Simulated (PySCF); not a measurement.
Isomers of C6H9ClOSi2, one GFN2-xTB conformer each. Single-point energies are computed at PBE0/pcSseg-1 (PySCF, gas phase, no added dispersion term), electronic only.

Question: Rank them by PBE0/pcSseg-1 energy, lowest first (kcal/mol).
A. `[CH2:1]=[CH:2][Si@H:3]([Cl:4])[SiH2:5][c:6]1[cH:7][cH:8][cH:9][o:10]1` with C1–C2–Si3–Cl4 139°, C2–Si3–Si5–C6 62°, Si3–Si5–C6–C7 163°
B. `[SiH3:1][O:2][C:3]1=[CH:4][CH:5]=[CH:6][SiH2:7]/[C:8]1=[CH:9]/[Cl:10]` with Si1–O2–C3–C4 70°
C. `[SiH3:1][O:2][SiH2:3][C:4]1=[CH:5][CH:6]=[CH:7]/[C:8]1=[CH:9]\[Cl:10]` with Si1–O2–Si3–C4 -49°, O2–Si3–C4–C5 138°
D. `[CH3:1][C:2](=[O:3])[C:4]#[C:5][C@@H:6]1[SiH2:7][C@H:8]1[SiH2:9][Cl:10]` with Si7–C8–Si9–Cl10 32°

Answer: C (0.0), A (9.0), B (33.7), D (43.9).

As drawn, the lowest has an Si–O bond and a C=C bond outside aromatic rings, which the highest lacks; the highest has a three-membered ring, a C=O bond and a C≡C bond, which the lowest lacks. GFN2-xTB itself gives, in the same order: 0.0, 50.0, 38.1, 79.5. Both levels put the same isomer lowest; measured from each level's own lowest isomer, the values differ by up to 41.0 kcal/mol (C=C[Si@H](Cl)[SiH2]c1ccco1: 50.0 against 9.0).

Which frontier levels, dipoles and rotational constants go with these structures?

```csv
SMILES,"HOMO (eV, PBE0/pcSseg-1)",LUMO (eV),dipole (D),"A, B, C (MHz)"
[SiH3]O[SiH2]C1=CC=C/C1=C\Cl,-6.74,-2.41,0.72,"936.6, 639.8, 423.5"
C=C[Si@H](Cl)[SiH2]c1ccco1,-6.76,-0.73,2.06,"1187, 555.9, 535.2"
[SiH3]OC1=CC=C[SiH2]/C1=C/Cl,-6.13,-2.13,1.26,"1183, 662.1, 442.6"
CC(=O)C#C[C@@H]1[SiH2][C@H]1[SiH2]Cl,-7.11,-1.46,2.85,"1747, 302.2, 291.3"
```

Run times: 4 timed runs behind this (PBE0/pcSseg-1 NMR shielding; inputs of 19 atoms) took 72 s to 2.1 min of wall time each, on one thread of Arm Neoverse N1 or Arm Neoverse V1. The hosts were shared with other jobs.
